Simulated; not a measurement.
The gradient vanishes at this geometry of [InH4]−.

```xyz
5

In     0.0000     0.0000     0.0000
H      1.9007     0.0000     0.0000
H      0.0000     1.9007     0.0000
H     -1.9007     0.0000     0.0000
H      0.0000    -1.9007     0.0000
```
Charge -1, spin multiplicity 1.

Question: A frequency calculation with PBE/def2-TZVPD with def2 ECPs, restricted follows. What does it show?

Answer: First-order saddle, 1173i cm⁻¹. Vibrational wavenumbers (cm⁻¹): 1173i, 589, 685, 685, 823, 894, 1229, 1229, 1389. The lowest imaginary mode moves mainly H2, H3, H4, H5. Stepping along it and relaxing lowers the energy by 51.0 kcal/mol: the bonds are kept, in a shape that is tetrahedral (that point against this one: H–In 1.80 against 1.90 Å; sorted bond angles differing by up to 71°), and the point group is then Td (minimum).
